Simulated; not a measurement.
Results of a calculation; reference values are marked as such.
Pa V, 87 electrons, occupied as [Rn] 5f1. Code: a radial shooting solver on a logarithmic mesh with Libxc functionals. Model: scalar-relativistic Kohn-Sham, SCAN, spin-polarised, spherical densities, finite nucleus; open shells are filled with parallel spins first (spin-orbit coupling, left out, can overturn this in heavy ions); meta-GGA in the generalised Kohn-Sham scheme; Fermi nuclear charge, rms radius 5.6995 fm.

Radial electron density D(r) = 4 pi r^2 rho(r):

r (bohr)   D(r) (e/bohr)   spin D(r)
0.0005507          9.200  0.00000456
0.0006411          11.39  0.00000561
0.0007463          14.05  0.00000689
0.0008689          17.27  0.00000841
0.001011           21.14   0.0000102
0.001168           25.49   0.0000122
0.00136            30.91   0.0000146
0.001583           37.25   0.0000173
0.001843           44.57   0.0000203
0.002146           52.91   0.0000234
0.002498           62.23   0.0000265
0.002908           72.40   0.0000293
0.003385           83.18   0.0000314
0.003941           94.22   0.0000321
0.004551           104.4   0.0000306
0.005299           114.3   0.0000258
0.006168           122.5   0.0000159
0.007181           128.2   -5.89e-07
0.00836            130.9  -0.0000259
0.009732           130.3  -0.0000621
0.01133            126.8   -0.000111
0.01319            121.7   -0.000174
0.01535            117.0   -0.000252
0.01773            115.2   -0.000338
0.02064            118.5   -0.000440
0.02403            128.3   -0.000554
0.02798            143.8   -0.000684
0.03257            161.1   -0.000839
0.03792            174.5    -0.00103
0.04414            178.2    -0.00126
0.05139            170.4    -0.00144
0.05983            155.5    -0.00126
0.06909            143.4  -0.0000872
0.08043            141.7     0.00358
0.09364            153.0      0.0121
0.109              167.6      0.0284
0.1269             169.8      0.0552
0.1477             152.0      0.0921
0.172              123.6       0.135
0.2002             104.9       0.172
0.2331             106.7       0.188
0.2692             118.5       0.173
0.3134             121.4       0.122
0.3648             103.6      0.0516
0.4247             74.66     0.00111
0.4944             51.65      0.0136
0.5756             41.24       0.119
0.6701             37.73       0.312
0.7801             33.14       0.553
0.9082             25.38       0.752
1.049              18.22       0.846
1.221              13.23       0.822
1.421              10.36       0.688
1.655              8.111       0.500
1.926              5.596       0.316
2.243              3.156       0.164
2.611              1.398      0.0744
3.039             0.4702      0.0284
3.538             0.1163     0.00892
4.086            0.02266     0.00241
4.757           0.002818    0.000457
5.538          0.0002359   0.0000616

D(r) has 4 maxima, at r = 0.00877, 0.0431, 0.120, 0.299 bohr, and minima at 0.0176, 0.0761, 0.212 bohr, inside which lie 1.84, 10.87, 30.03 electrons.

Cost: the calculation behind this needed 0.31 s on one thread (processor not recorded).
